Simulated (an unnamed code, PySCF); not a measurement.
Reaction 2 R1 + R2 → 2 P1, each structure at its B3LYP-D3(BJ)/def2-TZVP stationary point, reached from a drawn start (curvature not checked).
R1, OZr (SMILES [O]=[Zr]) (charge 0, multiplicity 1, Z-matrix in Å and degrees):
```
Zr
O 1 1.7178
```
P1: O2Zr (SMILES [O]=[Zr]=[O]), charge 0, multiplicity 1.
R2: O2 (SMILES O=O), charge 0, multiplicity 3.

P less R. No zero-point or thermal terms; singlets are restricted closed shells; open shells are unrestricted; no spin–orbit coupling. The spin states of the d-block species are the ones drawn and need not be the lowest.

Correlated levels freeze the cores.

The values were computed with the unnamed code with Gaussian orbitals; PySCF for the D3/D4 terms. All values are computed, each at the level named. Elements past Kr take the def2 small-core potentials, without spin–orbit coupling.

```json
[
 {"level": "SVWN5/def2-TZVPP", "reaction energy (kJ/mol)": "-824.8"},
 {"level": "BLYP-D3(BJ)/def2-TZVPP", "reaction energy (kJ/mol)": "-766.4"},
 {"level": "revPBE-D4/def2-TZVPP", "reaction energy (kJ/mol)": "-793.0"},
 {"level": "BHLYP-D4/def2-TZVPP", "reaction energy (kJ/mol)": "-692.8"},
 {"level": "B2PLYP-D3(BJ)/def2-TZVPP", "reaction energy (kJ/mol)": "-779.8"},
 {"level": "MP2/def2-QZVPP", "reaction energy (kJ/mol)": "-865.4"},
 {"level": "SCS-MP2/def2-SVP", "reaction energy (kJ/mol)": "-772.1"},
 {"level": "CCSD/def2-QZVPP", "reaction energy (kJ/mol)": "-715.7"},
 {"level": "CCSD(T)/def2-QZVPP", "reaction energy (kJ/mol)": "?"}
]
```

Task: Some entries are withheld; supply them.

Result: 
- CCSD(T)/def2-QZVPP, reaction energy (kJ/mol): -747.1
